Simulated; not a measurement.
Basis sets compared for cis-RuH2(dmpe)2 (C12H34P4Ru). Total charge 0; singlet. Geometry PBE-D4/def2-SVP. The program on 4 threads of AMD EPYC 7R13 on a shared host and a share (37 GiB) of an NVIDIA H100 80GB HBM3; times are rough, and most runs start from earlier orbitals.

Cartesian coordinates in Å:
```
C -0.417 -1.018 -2.950
C 2.346 -0.535 -2.563
C 1.140 -2.766 -1.261
C 0.221 -3.288 -0.159
C 1.626 -2.697 2.313
C -1.215 -2.684 2.265
C 1.688 3.202 1.471
C 2.041 2.809 -1.321
C -0.619 3.227 -0.295
C -1.761 2.671 0.553
C -2.970 0.502 -0.918
C -2.915 0.448 1.913
P 0.828 -0.926 -1.562
P 0.227 -2.071 1.274
P 0.946 2.250 0.066
P -1.770 0.783 0.486
Ru 0.426 0.065 0.486
H 2.048 -0.115 0.753
H 0.435 0.494 2.083
H -0.047 -1.612 -3.812
H -0.653 0.009 -3.294
H -1.354 -1.471 -2.570
H 2.535 -1.303 -3.341
H 3.213 -0.475 -1.876
H 2.228 0.449 -3.058
H 2.203 -2.844 -0.947
H 1.033 -3.339 -2.208
H 0.504 -4.307 0.180
H -0.830 -3.339 -0.520
H 1.490 -3.755 2.619
H 2.566 -2.583 1.740
H 1.705 -2.052 3.210
H -1.101 -3.753 2.537
H -1.300 -2.079 3.189
H -2.145 -2.555 1.679
H 1.869 4.267 1.216
H 2.642 2.715 1.753
H 1.009 3.129 2.342
H 2.153 3.913 -1.337
H 1.613 2.474 -2.286
H 3.039 2.343 -1.203
H -0.831 3.085 -1.377
H -0.459 4.315 -0.129
H -2.750 3.077 0.248
H -1.612 2.934 1.623
H -3.945 1.003 -0.747
H -2.524 0.879 -1.859
H -3.140 -0.588 -1.037
H -3.806 1.109 1.890
H -3.255 -0.606 1.885
H -2.355 0.606 2.856
```

In the def2 sets Ru takes a core potential; there is no spin–orbit coupling. Single mean-field runs in def2-SVP, def2-TZVP are fitted with def2-universal-jkfit.

Binding counts from free atoms (C triplet, P quartet, Ru quintet, H doublet) in the same basis, without a counterpoise term.

```tsv
level	functions	energy (Eh)	HOMO (eV)	LUMO (eV)	binding per atom (eV)	wall time
PBE-D4/def2-SVP	441	-1936.2334	-3.89	0.22	4.01	3.2 s
PBE0-D4/def2-SVP	441	-1936.4104	-5.04	1.02	3.96	4.9 s
```

Question: Estimate the rows for PBE-D4/def2-TZVP (with forces), PBE0-D4/def2-TZVP.

Answer: 
```tsv
level	functions	energy (Eh)	HOMO (eV)	LUMO (eV)	binding per atom (eV)	wall time
PBE-D4/def2-TZVP (with forces)	764	-1937.2660	-4.09	-0.18	4.00	7.5 s
PBE0-D4/def2-TZVP	764	-1937.4224	-5.18	0.58	3.94	7.5 s
```
